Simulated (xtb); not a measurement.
The aim was a calculation of H3Ge, doublet, at a GFN2-xTB geometry, atoms displaced at random by about 0.06 Å a coordinate with GFN2-xTB in xtb.

Here is a job for xtb.
```
$ xtb mol.xyz --gfn 2 --chrg 0 --uhf 1 --opt --iterations 3 --json

# file mol.xyz
4

Ge    -0.00673880    -0.00692911     0.02097915
H     -0.80333977    -1.10872826    -0.60810048
H     -0.64496180     1.24546652    -0.53450329
H      1.37349835    -0.21136968    -0.66397989
```

It wrote (shortened):

```
          :  accuracy                    1.0000000          :
          :  -> integral cutoff          0.2500000E+02      :
          :  -> integral neglect         0.1000000E-07      :
          :  -> SCF convergence          0.1000000E-05 Eh   :
          :  -> wf. convergence          0.1000000E-03 e    :
          :  Broyden damping             0.4000000          :
          :  net charge                          0          :
          :  unpaired electrons                  1          :
          ...................................................

 iter      E             dE          RMSdq      gap      omega  full diag
   1     -3.4042833 -0.340428E+01  0.582E+00    5.54       0.0  T
   2     -3.4047390 -0.455740E-03  0.352E+00    5.50       1.0  T
   3     -3.4049878 -0.248837E-03  0.409E-01    5.45       1.0  T

   *** convergence criteria cannot be satisfied within 3 iterations ***

         #    Occupation            Energy/Eh            Energy/eV
      -------------------------------------------------------------
         1        2.0000           -0.6056096             -16.4795
         2        2.0000           -0.4374014             -11.9023
         3        2.0000           -0.4310523             -11.7295
         4        1.0000           -0.3423834              -9.3167 (HOMO)
         5                         -0.1420145              -3.8644 (LUMO)
         6                         -0.1290306              -3.5111
         7                         -0.0570434              -1.5522
ERROR STOP

Error termination. Backtrace:
         8                         -0.0075235              -0.2047
         9                         -0.0072712              -0.1979
       ...                                ...                  ...
        12                          0.9851363              26.8069
      -------------------------------------------------------------
                  HL-Gap            0.2003688 Eh            5.4523 eV
             Fermi-level           -0.3144584 Eh           -8.5568 eV

########################################################################
[ERROR] Program stopped due to fatal error
-3- Single point calculation terminated
-2- xtb_calculator_singlepoint: Electronic structure method terminated
-1- scf: Self consistent charge iterator did not converge
########################################################################

abnormal termination of xtb
```

Q: Diagnose this run.

A: --iterations 3 is too few SCF cycles. The run doesn't converge: `-1- scf: Self consistent charge iterator did not converge`. Mend: leave the default.
```diff
-$ xtb mol.xyz --gfn 2 --chrg 0 --uhf 1 --opt --iterations 3 --json
+$ xtb mol.xyz --gfn 2 --chrg 0 --uhf 1 --opt --json
```
The mended run converges to -3.38989 Eh.
